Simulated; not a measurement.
Two members of one family (Series GeMe3X), computed with an electronic-structure code in the gas phase. Binding counts from free atoms in the multiplicity of their measured ground term, without zero-point energy. The structures are stationary points that may keep the symmetry of their start.

First: Ge(NCO)Me3 (singlet, charge 0, PBE0-D4/def2-SVP geometry).

```xyz
16

Ge    0.008    0.045   -0.088
N    -0.283   -0.838    1.495
C    -0.423   -1.397    2.541
O    -0.569   -1.948    3.567
C    -1.680   -0.001   -1.050
H    -1.587    0.517   -2.016
H    -2.468    0.491   -0.463
H    -1.984   -1.041   -1.238
C     1.415   -0.931   -1.007
H     1.638   -0.461   -1.977
H     1.104   -1.972   -1.186
H     2.333   -0.941   -0.402
C     0.545    1.852    0.386
H     1.460    1.832    0.995
H    -0.249    2.348    0.964
H     0.740    2.445   -0.520
```

```csv
level,HOMO (eV),LUMO (eV),gap (eV),binding per atom (eV)
PBE-D4/def2-SVP,-6.32,0.41,6.73,4.31
PBE-D4/def2-TZVP,-6.51,-0.17,6.34,4.27
PBE-D4/def2-TZVPD,-6.55,-0.74,5.81,4.27
r2SCAN-D4/def2-TZVP,-6.81,0.57,7.38,4.18
PBE0-D4/def2-SVP,-7.75,1.21,8.96,4.22
```

Second: Ge(CF3)Me3 (singlet, charge 0, PBE0-D4/def2-SVP geometry).

```xyz
17

Ge   -0.059   -0.039    0.090
C     0.965    0.646   -1.484
F     0.152    1.035   -2.483
F     1.789   -0.287   -1.993
F     1.728    1.707   -1.166
C     1.264   -0.562    1.419
H     0.771   -0.954    2.321
H     1.882    0.301    1.707
H     1.924   -1.344    1.017
C    -1.104   -1.552   -0.551
H    -1.700   -1.983    0.268
H    -0.443   -2.334   -0.950
H    -1.789   -1.233   -1.350
C    -1.179    1.432    0.699
H    -1.867    1.747   -0.100
H    -0.559    2.294    0.984
H    -1.775    1.128    1.572
```

Task: Estimate how these quantities change from the first to the second (second minus first).

Result: 
| level | Δ HOMO (eV) | Δ LUMO (eV) | Δ gap (eV) | Δ binding per atom (eV) |
| --- | --- | --- | --- | --- |
| PBE-D4/def2-SVP | -0.49 | 0.14 | 0.63 | -0.24 |
| PBE-D4/def2-TZVP | -0.55 | 0.13 | 0.69 | -0.26 |
| PBE-D4/def2-TZVPD | -0.57 | 0.12 | 0.70 | -0.26 |
| r2SCAN-D4/def2-TZVP | -0.58 | 0.12 | 0.70 | -0.24 |
| PBE0-D4/def2-SVP | -0.66 | 0.13 | 0.79 | -0.23 |

Wall times with 16 to 17 atoms in the input: PBE-D4/def2-SVP single point (3 runs), 3.8 to 7.5 s each; PBE0-D4/def2-SVP single point (3 runs), 6 to 14 s each; PBE-D4/def2-TZVPD single point (3 runs), 12 to 37 s each; PBE0-D4/def2-TZVP single point (2 runs), 13 to 15 s each; PBE-D4/def2-TZVP single point (4 runs), 9 to 46 s each; r2SCAN-D4/def2-TZVP single point (4 runs), 11 s to 2.1 min each; PBE0-D4/def2-SVP relaxation (2 runs), 47 to 55 s each. They ran on 4 threads of Intel Xeon at 2.5 GHz. Launch command: `dft run in.yaml --threads 4 --pin off --events-out ev --progress --plain --max-ram 4787MiB`. This isn't a like-for-like benchmark. The hosts were shared with other jobs. The program was a development build.
